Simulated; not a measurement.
Vertical ionisation energy (eV) of eight halogen compounds: PBE beside PBE0, computed with an electronic-structure code for isolated molecules in the bases named; differences from unrounded values. The eight are the first of their class met in an unordered collection, after screening for sound electronic states; none was chosen by its value. Functionals give these values as differences of separate SCF runs (ΔSCF), EOM-CCSD as a root; each molecule has one DFT geometry for both levels.

```
molecule                                                             basis  PBE0   PBE  difference
---------------------------------------------------------------  ---------  ----  ----  ----------
C₄H₄ClF, SMILES C=C(Cl)/C=C\F                                    def2-SVPD  8.93  8.79       -0.14
C4H2BrF, SMILES F/C=C(/Br)C#C                                    def2-SVPD  9.16  8.93       -0.23
1-bromo-3-chloropropa-1,2-diene (C3H2BrCl), SMILES ClC=C=CBr     def2-SVPD  9.73  9.44       -0.30
(E)-1,2-dibromo-1-chloroethene (C₂HBr₂Cl), SMILES Cl/C(Br)=C\Br  def2-SVPD  9.24  8.94       -0.30
(E)-1-bromo-1-fluoroprop-1-ene (C₃H₄BrF), SMILES C/C=C(\F)Br     def2-SVPD  9.31  9.08       -0.23
1,1-difluorobuta-1,3-diene (C₄H₄F₂), SMILES C=CC=C(F)F           def2-SVPD  8.89  8.79       -0.11
Se(Cl)(Et) (C₂H₅ClSe), SMILES CC[Se]Cl                           def2-SVPD  8.76  8.57       -0.19
C5H3F, SMILES C#CC(=C=C)F                                        def2-SVPD  9.17  9.02       -0.15
```

PBE lies below PBE0 in 8 and above it in 0 of the eight; the mean signed difference is -0.21 and the largest -0.30 eV.
